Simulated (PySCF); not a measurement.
A species of formula C8H12 has this rotational fingerprint, computed with PBE0/def2-SVPD in PySCF (dipole) on a GFN2-xTB geometry, gas phase:

* Rotational constants: A = 3340, B = 1619, C = 1177 MHz
* Dipole components: |μa| = 0.30 D, |μb| = 0.14 D, |μc| = 0.10 D
* Inertial defect: -34.22 u·Å²
* κ: -0.59

Question: Which structure is it? (One computed conformer of each.)
A. `[CH2:1]=[CH:2][CH2:3][C:4](=[CH2:5])/[CH:6]=[CH:7]\[CH3:8]` with C1–C2–C3–C4 -123°, C2–C3–C4–C5 32°, C3–C4–C6–C7 -29°
B. `[CH2:1]=[CH:2][C@H:3]1[CH2:4][C@H:5]2[CH2:6][C@H:7]2[CH2:8]1` with C1–C2–C3–C4 121°, C2–C3–C4–C5 151°, C3–C4–C5–C6 -82°, C4–C5–C6–C7 97°, C5–C6–C7–C8 -97°
C. `[CH2:1]=[C:2]([CH3:3])/[CH:4]=[CH:5]\[C:6](=[CH2:7])[CH3:8]` with C1–C2–C4–C5 -131°, C4–C5–C6–C7 -133°
D. `[CH2:1]=[CH:2][C:3](=[CH2:4])[CH:5]1[CH2:6][CH2:7][CH2:8]1` with C1–C2–C3–C4 -168°, C2–C3–C5–C6 59°, C3–C5–C6–C7 137°, C5–C6–C7–C8 -14°, C6–C7–C8–C5 14°, C3–C5–C8–C7 -135°

Answer: D. It is C=CC(=C)C1CCC1, an asymmetric top, point group C1. The candidates at the same level (rigid rotor, commonest isotopes):

```csv
SMILES,A (MHz),B (MHz),C (MHz),μa (D),μb (D),μc (D),Δ (u·Å²),point group,rotor
C=CCC(=C)/C=C\C,3520,1183,938.5,0.44,0.51,0.00,-32.22,C1,asymmetric top
C=CC(=C)C1CCC1,3340,1619,1177,0.30,0.14,0.10,-34.22,C1,asymmetric top
C=C[C@H]1C[C@H]2C[C@H]2C1,5314,1316,1198,0.41,0.00,0.26,-57.38,Cs,near-prolate asymmetric top
C=C(C)/C=C\C(=C)C,3468,1314,1268,0.01,0.14,0.02,-131.69,–,near-prolate asymmetric top
```

`C=CCC(=C)/C=C\C` has B 27 % too low; `C=C[C@H]1C[C@H]2C[C@H]2C1` has A 59 % too high; `C=C(C)/C=C\C(=C)C` has B 19 % too low. No structure here is proved a minimum.

Cost: 4 timed runs behind this (TDDFT PBE0/def2-SVPD; inputs of 20 atoms) took 41 s to 1.7 min of wall time each, on one thread of various AMD EPYC, Arm Neoverse and Intel Xeon processors. The hosts were shared with other jobs, which can slow a run.
